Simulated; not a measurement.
```yaml
crystal:
  periodic: [false, false, false]
  atoms:
    - {symbol: Zn, position_ang: [-1.348648, -1.343494, 2.779555]}
    - {symbol: Zn, position_ang: [2.775353, -1.352448, -1.347768]}
    - {symbol: Zn, position_ang: [-1.340974, 2.782507, -1.345581]}
    - {symbol: Se, position_ang: [-1.874994, 0.913477, 0.909996]}
    - {symbol: Se, position_ang: [0.914471, 0.911883, -1.874568]}
    - {symbol: Se, position_ang: [0.913528, -1.872832, 0.917130]}
    - {symbol: H, position_ang: [-2.343713, -2.341505, 2.099872]}
    - {symbol: H, position_ang: [-0.497058, -0.488194, 3.776042]}
    - {symbol: H, position_ang: [2.083604, -2.346292, -2.338959]}
    - {symbol: H, position_ang: [3.782076, -0.504212, -0.501463]}
    - {symbol: H, position_ang: [-2.339016, 2.108619, -2.344494]}
    - {symbol: H, position_ang: [-0.484890, 3.774111, -0.489027]}
    - {symbol: H, position_ang: [-3.305603, 0.677368, 0.671590]}
    - {symbol: H, position_ang: [-2.144180, 1.935002, 1.930895]}
    - {symbol: H, position_ang: [0.670463, 0.663243, -3.302084]}
    - {symbol: H, position_ang: [1.933589, 1.931727, -2.156778]}
    - {symbol: H, position_ang: [0.673743, -3.302341, 0.676004]}
    - {symbol: H, position_ang: [1.932259, -2.146629, 1.939648]}
basis:
  gaussian: {orbitals: def2-TZVP}
magnetization: {spin_polarized: true, initial_magnetization: 2}
hamiltonian: {xc: pbe0, dispersion: d4}
scf: {omitted_lower_state_checks: [starts]}
output: {orbitals: {seedname: orbitals}}
```

```sh
$ dft run in.yaml --threads 4 --pin off --events-out ev --progress --plain --max-ram 4787MiB
```

(1) Does this run fit into the memory that it is given?

Answers

(1) No. It has 360 basis functions, and the program plans for 7 GiB where 5 GiB are given.

Time and hardware: the PBE0-D4/def2-TZVP single point behind this (18 atoms in its input) lasted 3 s of wall time on 4 threads of Intel Xeon at 2.6 GHz. The host was shared, so the time is rough. The program was a development build.
